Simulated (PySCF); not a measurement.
Ligand exchange on a metal centre used in film growth or etching (Hf CH3-Br). Isolated molecules, 0 K electronic values unless said otherwise. One relaxed conformer stands for each flexible species; it need not be the lowest.

Quantity: redistribution energy (mixed species minus the weighted end members), in kcal/mol.

Level 1: PBE-D3(BJ)/def2-TZVP // r2SCAN-D4/def2-SVP (PySCF)
Level 2: TPSSh-D3(BJ)/def2-TZVP // r2SCAN-D4/def2-SVP (PySCF)
Level 3: PBE/6-31G* (LANL2DZ on Hf) // r2SCAN-D4/def2-SVP (PySCF)
Level 4: frozen-core MP2/6-31G* (LANL2DZ on Hf) // r2SCAN-D4/def2-SVP (PySCF)

| species | level 1 | level 2 | level 3 | level 4 |
|---|---|---|---|---|
| 3 of 4 CH3 replaced by Br: [Hf(CH3)(Br)3] | (withheld) | (withheld) | -3.61 | -3.76 |
| 2 of 4 CH3 replaced by Br: [Hf(CH3)2(Br)2] | -4.20 | -4.22 | -4.66 | -4.78 |
| 1 of 4 CH3 replaced by Br: [Hf(CH3)3(Br)] | -2.74 | -2.79 | -3.05 | (withheld) |

Task: Complete the blanks.

Result: 
- 3 of 4 CH3 replaced by Br: [Hf(CH3)(Br)3], level 1: -3.31
- 3 of 4 CH3 replaced by Br: [Hf(CH3)(Br)3], level 2: -3.35
- 1 of 4 CH3 replaced by Br: [Hf(CH3)3(Br)], level 4: -2.78
